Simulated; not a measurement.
Task: Name a neutral molecule of B, C, O, Si and H with HOMO–LUMO gap (PBE0/def2-TZVPP) between 6.50 and 6.80 eV and HOMO energy (PBE/def2-TZVPP) between -6.70 and -6.40 eV (PBE0-D4/def2-TZVP geometry).

Result: `COB[SiH3]` (6.77 eV, -6.49 eV); `BC[SiH2]BO` (6.61 eV, -6.65 eV); `BOC(=C)[SiH3]` (6.68 eV, -6.58 eV); `CO[SiH2]BO` (6.76 eV, -6.47 eV); `[SiH3]BOC[SiH3]` (6.71 eV, -6.53 eV). Other molecules can fit too; these were computed, each in one conformer that needn't be the lowest.

Wall time of a run on species here: PBE0-D4/def2-TZVP vibrational analysis, 2 min. It ran on 2 threads of Intel Xeon Platinum 8488C. Shared host; development build.
